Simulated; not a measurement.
Ir4+, configuration [Xe] 4f14 5d4 6s1 (not the ground configuration).

Method: scalar-relativistic Kohn-Sham, PBE, spin-unpolarised, spherical densities, finite nucleus; Fermi nuclear charge, rms radius 5.4032 fm; computed with a radial shooting solver on a logarithmic mesh with Libxc functionals.

Energy parts (eV):
part                       energy
total                  -484908.15
kinetic                 538880.44
electron-nucleus      -1199326.71
Hartree                 184905.95
exchange-correlation     -9367.81

Orbitals (lengths in bohr, moments of r in powers of bohr; <r^-3> diverges for s and p1/2; r(90%) holds 90 % of the orbital's charge):
orbital  occ.  eigenvalue (eV)  r(90%)      <r>  <r^-3>
1s          2        -76152.48  0.0318  0.01744       -
2s          2        -13365.70   0.114  0.07362       -
2p          6        -11621.70   0.108  0.06624   23040
3s          2        -3165.937   0.279   0.1905       -
3p          6        -2655.699   0.286   0.1913    5218
3d         10        -2093.191   0.269   0.1733   657.6
4s          2        -716.0765   0.607   0.4234       -
4p          6        -548.6607   0.654   0.4505    1238
4d         10        -342.7807   0.715   0.4783   135.3
4f         14        -113.8788   0.865   0.5333   25.07
5s          2        -148.7104    1.38   0.9691       -
5p          6        -104.5951    1.60    1.108   207.5
5d          4         -53.4137    2.17    1.454   14.57
6s          1         -43.8235    3.16    2.232       -

The highest occupied level is 6s at -43.824 eV. The electron density at the nucleus is 1.948e+06 e/bohr^3 (large components only). Summed over all electrons, <r^2> = 35.66 bohr^2, which gives a Langevin (diamagnetic) susceptibility term of -28.2 x 10^-6 cm^3/mol. The density falls to 0.001 e/bohr^3 at r = 3.46 bohr.

The calculation behind this took 0.15 s on one thread (processor not recorded).
